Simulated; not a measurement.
cis-Ni(H2O)2(tfac)2 (C10H12F6NiO6), relaxed as a triplet with UKS PBE-D4/def2-SVP, starting from the GFN2-xTB geometry. Force threshold 0.03 eV/Å.

Start:

```xyz
35

C    -1.627   -1.341   -0.567
C    -2.461   -1.429   -1.823
C    -2.327   -1.389    0.658
C    -1.697   -1.246    1.881
C    -2.639   -1.328    3.106
C     2.322    0.886   -1.476
C     3.354    0.932   -2.579
C     1.391    1.951   -1.452
C     0.407    2.062   -0.489
C    -0.569    3.242   -0.703
F    -3.157   -2.562    3.247
F    -3.682   -0.491    3.009
F    -2.008   -1.040    4.247
F    -1.329    3.053   -1.798
F     0.074    4.407   -0.890
F    -1.401    3.415    0.322
Ni    0.911   -0.546    0.727
O     1.984   -2.496    0.811
O     2.082    0.069    2.513
O    -0.389   -1.235   -0.697
O    -0.487   -1.077    2.147
O     2.354   -0.069   -0.678
O     0.181    1.354    0.520
H     2.865   -2.190    0.565
H     1.620   -2.959    0.048
H     1.754   -0.598    3.130
H     1.636    0.893    2.740
H    -1.816   -1.544   -2.689
H    -3.035   -0.510   -1.927
H    -3.156   -2.261   -1.760
H    -3.398   -1.502    0.637
H     2.857    0.946   -3.546
H     4.006    0.066   -2.516
H     3.945    1.840   -2.488
H     1.436    2.693   -2.232
```

Estimate the energy that the relaxation releases and the steps that it takes.

60.1 kJ/mol, in 23 steps; 97 s on 2 threads of AMD EPYC 7R13 on a shared host and a share (18 GiB) of an NVIDIA H100 80GB HBM3. The force fell under the threshold at step 20, but the optimiser went on. No frequencies were taken in this run, so the end may be a saddle point.

Does the start keep its bonding and symmetry?

By distances, no bond broke or formed. The bond that changes most is Ni17–O18, from 2.23 to 2.14 Å (atoms count from 1).

Predict the relaxed structure.


Cartesian coordinates in Å:
```
C -1.467 -1.193 -0.636
C -2.233 -1.115 -1.936
C -2.197 -1.185 0.587
C -1.610 -1.202 1.859
C -2.524 -1.269 3.098
C 2.329 0.781 -1.367
C 3.355 0.828 -2.478
C 1.309 1.776 -1.351
C 0.336 1.900 -0.350
C -0.777 2.948 -0.544
F -2.357 -2.450 3.735
F -3.836 -1.144 2.798
F -2.203 -0.285 3.966
F -1.936 2.310 -0.859
F -0.517 3.828 -1.539
F -0.990 3.649 0.584
Ni 0.981 -0.629 0.791
O 1.955 -2.524 0.579
O 1.927 0.037 2.596
O -0.195 -1.223 -0.735
O -0.370 -1.189 2.156
O 2.442 -0.152 -0.508
O 0.187 1.216 0.716
H 2.631 -2.130 -0.018
H 1.307 -2.906 -0.048
H 1.194 -0.337 3.137
H 1.668 0.979 2.512
H -1.675 -1.633 -2.738
H -2.308 -0.042 -2.217
H -3.260 -1.519 -1.856
H -3.292 -1.171 0.533
H 2.857 0.809 -3.469
H 4.046 -0.030 -2.395
H 3.937 1.771 -2.428
H 1.283 2.497 -2.177
```
Bond lengths: 8 × C–C 1.40 to 1.54 Å; 6 × Ni–O 2.00 to 2.14 Å; 6 × C–F 1.35 to 1.36 Å; 4 × C–O 1.27 to 1.28 Å; 8 × C–H 1.10 to 1.11 Å; 4 × H–O 0.98 to 0.99 Å.
